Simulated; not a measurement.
Abstraction of F: C3H5F + CH2Br → C3H5 + CH2BrF

Species: C3H5F `FC1CC1`, singlet; CH2Br `[CH2]Br`, doublet; C3H5 `[CH]1CC1`, doublet; CH2BrF (bromofluoromethane) `FCBr`, singlet. A radical takes F: the energy is the difference in strength between two C–F bonds in different surroundings.

Shapes, held fixed at every level: PBE0-D4/def2-TZVP. Programs: an electronic-structure code. The zero-point and thermal change to 298 K, harmonic and unscaled (PBE0-D4/def2-TZVP), is +2.4 kJ/mol.

(1) Estimate ΔH(298 K) of this reaction.

Answers

(1) The highest level, CCSD(T)/def2-TZVPP, gives ΔH(298 K) = +44.9 kJ/mol; the levels span +38.4 to +47.0. The column of differences is taken from that level and isn't an error. No measured value is set beside it here. Open shells run unrestricted unless RO is named. Relativity is left out for Br unless named. Correlated rows may include outer-core shells of Br, which these sets cover unevenly. Core time is wall time times threads, on shared x86 and Arm servers, and rough.

```csv
level,kind,ΔH(298 K) (kJ/mol),less CCSD(T)/def2-TZVPP,core time (sum over the molecules)
PBE-D4/def2-TZVPP,GGA,+38.4,-6.5,44 s
BHLYP-D4/def2-TZVPP,global hybrid,+43.7,-1.2,16 s
PBE0-D4/def2-TZVPP,global hybrid,+41.2,-3.7,16 s
r2SCAN0-D4/def2-TZVPP,global hybrid,+41.9,-3.0,27 s
CCSD/def2-SVP,coupled cluster or CI,+47.0,+2.1,–
CCSD/def2-TZVPP,coupled cluster or CI,+45.3,+0.4,–
CCSD(T)/def2-TZVPP,coupled cluster or CI,+44.9,0.0,2.4 min
```

Timing: 28 timed runs behind this (inputs of 4 to 9 atoms) took 0.7 to 61 s of wall time each (median 2.6 s), on 2 threads (processor not recorded). Of these: CCSD(T)/def2-SVP single point (4 runs), 0.7 to 2.7 s each; PBE0-D4/def2-TZVPP single point (4 runs), 0.85 to 2.6 s each; r2SCAN0-D4/def2-TZVPP single point (4 runs), 1.5 to 4.4 s each; PBE0-D4/def2-TZVP vibrational analysis (4 runs), 14 to 61 s each. This isn't a like-for-like benchmark. The program was a development build.
